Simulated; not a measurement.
Reaction (formal exchange of groups at a B–C bond): `CB(C)[SiH3]` + fluoromethane → `CB([SiH3])CF` + CH₄

Calculated with an electronic-structure code (gas phase, PBE0-D4/def2-TZVP geometries, no zero-point term in ΔE). CCSD(T)/CBS adds triple-zeta CCSD(T) − MP2 to the extrapolated MP2 energy (def2 sets, frozen cores). This one scheme is used for every species. Functionals use def2-TZVPP. B3LYP here is the variant with VWN-RPA as its local correlation; programs differ in this. One conformer a species, not always the lowest.

Problem. Is it downhill or uphill in electronic energy at CCSD(T)/CBS, and by how much? (Best estimate.)

Solution. The program gave: Downhill: ΔE = -0.07 eV.

Problem. What do these levels give: r2SCAN-D4, PBE0-D4, B3LYP-D4, ωB97M-V, PBE, r2SCAN, B3LYP, HF/def2-TZVPP, MP2/def2-TZVPP, CCSD(T)/def2-TZVPP, HF/CBS(def2), MP2/CBS(def2)? (Best estimate.)

Solution. The calculation gave: r2SCAN-D4 -0.11, PBE0-D4 -0.08, B3LYP-D4 -0.10, ωB97M-V -0.10, PBE -0.10, r2SCAN -0.11, B3LYP -0.09, HF/def2-TZVPP -0.05, MP2/def2-TZVPP -0.05, CCSD(T)/def2-TZVPP -0.07, HF/CBS(def2) -0.04, MP2/CBS(def2) -0.06 eV.

Largest T1 diagnostic among the species: 0.012.

Wall times of runs on species here (5 to 13 atoms): PBE0-D4/def2-TZVPP single point (4 runs), 0.25 to 3.2 s each; CCSD(T)/def2-TZVPP single point (4 runs), 0.55 s to 3.6 min each. They ran on 2 to 4 threads of Arm Neoverse V1 or Arm Neoverse V2 (where recorded). Some hosts were shared, so the times are rough. The program was a development build.
